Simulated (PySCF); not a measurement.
Compound: Hg(vinyl)2, C₄H₆Hg (singlet state).
Bonds: Hg1–C2, Hg1–C7, C2–C3, C7–C8. Hydrogens: H4 on C2; H5, H6 on C3; H9 on C7; H10, H11 on C8.

Level of theory: PySCF, PBE0-D3(BJ)/def2-SVP geometry optimisation, gas phase, def2 core potentials past Kr.

Question: Give the optimised bond lengths and angles.

Answer: 
| bond | length (Å) |
| --- | --- |
| Hg1–C2, Hg1–C7 | 2.078 |
| C2–C3, C7–C8 | 1.338 |
| C2–H4, C7–H9 | 1.099 |
| C3–H5, C8–H10 | 1.096 |
| C3–H6 | 1.098 |
| C8–H11 | 1.098 |

Bonds in one row agree within 0.01 Å and their mean is given. A selection of angles:
| angle | degrees |
| --- | --- |
| C2–Hg1–C7 | 179.8 |
| Hg1–C2–C3 | 124.6 |
| Hg1–C2–H4 | 118.1 |
| C3–C2–H4 | 117.3 |
| C2–C3–H5 | 122.8 |
| C2–C3–H6 | 121.8 |
| H5–C3–H6 | 115.4 |
| Hg1–C7–C8 | 124.5 |
| C7–C8–H11 | 121.8 |
| H10–C8–H11 | 115.4 |

Hg1 (mercury bonded to 2 C) is linear (angle 179.8°).

Point group: C2 (tolerance 0.08 Å). Stationary, but not proved a minimum. Torsions: Hg1–C2–C3–H 0° and 180°, Hg1–C7–C8–H 1° and -179°.

Hardware: one thread of an Arm Neoverse V1, no GPU, shared host with 32 logical CPUs at a one-minute load of 26. Cost: 44 s, 0.47 GiB resident at most. That covers the optimisation of the geometry.
